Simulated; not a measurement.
Results of a calculation; reference values are marked as such.
Problem. Coherent X-ray form factor from a spherical all-electron density. Level of theory: Dirac Kohn-Sham, LDA (Slater exchange, Perdew-Wang correlation), spin-unpolarised, spherical densities, point nucleus (a radial shooting solver on a logarithmic mesh with Libxc functionals).

sin(theta)/lambda (1/angstrom),f0 (electrons)
0.05,81.061
0.1,78.508
0.15,74.947
0.2,70.979
0.25,66.994
0.3,63.178
0.4,56.264
0.5,50.337
0.6,45.320
0.8,37.412
1,31.324
1.25,25.318
1.5,20.861
2,15.730

The species is in the configuration that NIST lists as its ground one. Which atom or ion scatters so?

Solution. The polonium ion Po2+, [Hg] 6p2. Extrapolating in s^2 from the first two rows gives f0(0) = 81.9, near the electron count 82; among species with that count, the fall with angle is slower the higher Z, and the table is that of Z = 84; from so few rows the species is fixed only to a neighbour or two.

The run behind this needed 0.18 s on one thread (processor not recorded).
